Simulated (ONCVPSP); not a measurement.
## Pseudopotentials across the periodic table

Generated with ld1.x 7.5 (TM, RRKJ, ultrasoft, PAW), atompaw 4.2 or ONCVPSP 4.0.1. The cutoff is in Ry: for ld1.x and atompaw files where the sum of valence levels is converged to 10 mRy in a Bessel basis, for ONCV files where the hardest occupied wave has 1 mHa per electron of residual kinetic energy. The error is the largest all-electron minus pseudo excitation energy over each file’s own test configurations (ionisations up to +4, promotions, holes and added fractions of an electron), all of which were solved. The labels leave out finer settings (local radius, basis sizes, second energies), which also bear on the numbers. Spin-polarised tests are not counted. The rows are a selection from randomly drawn settings: files with unsolved tests, undetermined cutoffs or missed reference levels are left out.

A true bound ghost makes a file unfit for plane-wave use even where its test errors are small: the radial tests pick states by their node count and pass the ghost by.

```tsv
element	potential	cutoff (Ry)	largest error (meV)	bound ghosts
Mn	ONCV, LDA (Perdew-Wang 92), scalar-relativistic, rc 1.60/1.25/1.45 (spd), local smoothed, core correction yes, reference 3s2 3p6 3d5 4s1 4p1, qcut 9.4/11.7/9.9, projectors 2/2/2	80	+1.0	none
Rb	ONCV, PBE, fully relativistic, rc 2.55/1.50/2.65/2.15 (spdf), local smoothed, core correction yes, reference 4s2 4p6 5s1, qcut 4.5/4.9/3.2/5.4, projectors 2/2/2/1	56	+8.1	none
Zr	ONCV, LDA (Perdew-Zunger), scalar-relativistic, rc 1.70/1.45/1.95/1.80 (spdf), local smoothed, core correction yes, reference 4s2 4p6 4d2 5s1, qcut 6.9/6/4.9/6.8, projectors 2/2/2/2	36	+4.5	none
Pd	ONCV, PBE, scalar-relativistic, rc 1.75/1.10/1.10 (spd), local d, core correction no, reference 4s2 4p6 4d9 5s1, qcut 6.3/8.3/7.3, projectors 2/2/0	106	-348	none
Po	ONCV, LDA (Perdew-Wang 92), scalar-relativistic, rc 1.80/2.05 (sp), local smoothed, core correction no, reference 6s2 6p4, qcut 2.8/4.6, projectors 1/3	85	+56	s, p
```

**Question.** Fill in the row for Br: ONCV, PBE, non-relativistic, rc 1.40/1.30/1.20 (spd), local smoothed, core correction yes, reference 4s2 4p3, qcut 4.6/6.3/9.4, projectors 2/2/1.

**Answer.** cutoff 37 Ry, largest error -35 meV, bound ghosts: none.

**Question.** Fill in the row for Se: ONCV, PBEsol, scalar-relativistic, rc 1.35/1.40/1.45 (spd), local smoothed, core correction no, reference 4s1.75 4p4.25, qcut 4.8/4.9/7.6, projectors 3/2/3.

**Answer.** cutoff 163 Ry, largest error -22 meV, bound ghosts: p, d.

**Question.** Fill in the row for Mo: ONCV, Wu-Cohen, fully relativistic, rc 1.55/1.80/2.55 (spd), local smoothed, core correction yes, reference 4s2 4p6 4d4, qcut 8/9/5.2, projectors 3/2/2.

**Answer.** cutoff 47 Ry, largest error -174 meV, bound ghosts: none.

Timing: 8 timed runs behind this needed 3.3 to 9.4 s of wall time each (median 5.2 s), on one thread (processor not recorded).
